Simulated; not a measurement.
The numbers below are computed, except where a source is named.
Lr2+, configuration [Rn] 5f13 6d1 7s1 (not the ground configuration). Level of theory: scalar-relativistic Kohn-Sham, LDA (Slater exchange, Perdew-Wang correlation), spin-unpolarised, spherical densities, point nucleus (a radial shooting solver on a logarithmic mesh with Libxc functionals).

Normalised radial functions P(r) = r R(r), r in bohr:

r	6p	7s
0.0004858	0.0012	0.0255
0.0006636	0.0019	0.0306
0.0009066	0.0031	0.0363
0.001239	0.0051	0.0425
0.001692	0.0082	0.0488
0.002312	0.0132	0.0544
0.003158	0.0211	0.0583
0.004314	0.0334	0.0586
0.005894	0.0517	0.0526
0.008052	0.0778	0.0377
0.011	0.1121	0.0117
0.01503	0.1512	-0.0244
0.02053	0.1833	-0.0626
0.02805	0.1851	-0.0852
0.03832	0.1251	-0.0681
0.05235	-0.0137	0.0009
0.07152	-0.1860	0.0903
0.09771	-0.2553	0.1139
0.1335	-0.0812	0.0053
0.1824	0.2472	-0.1443
0.2491	0.3319	-0.1122
0.3403	-0.0689	0.1245
0.465	-0.4991	0.2175
0.6352	-0.2747	-0.0566
0.8678	0.4660	-0.3428
1.186	0.9545	-0.2051
1.62	0.8542	0.2697
2.213	0.4596	0.6498
3.023	0.1497	0.6536
4.13	0.0266	0.3774
5.642	0.0021	0.1195
7.708	0.0001	0.0180

6p: eigenvalue -49.841 eV, 4 radial nodes at r = 0.0510, 0.145, 0.327, 0.719 bohr, <r> = 1.47 bohr, 90 % of the charge inside 2.12 bohr. 7s: eigenvalue -19.657 eV, 6 radial nodes at r = 0.0123, 0.0522, 0.135, 0.292, 0.606, 1.37 bohr, <r> = 2.88 bohr, 90 % of the charge inside 4.11 bohr.

The calculation behind this took 0.25 s of wall time on one thread (processor not recorded).
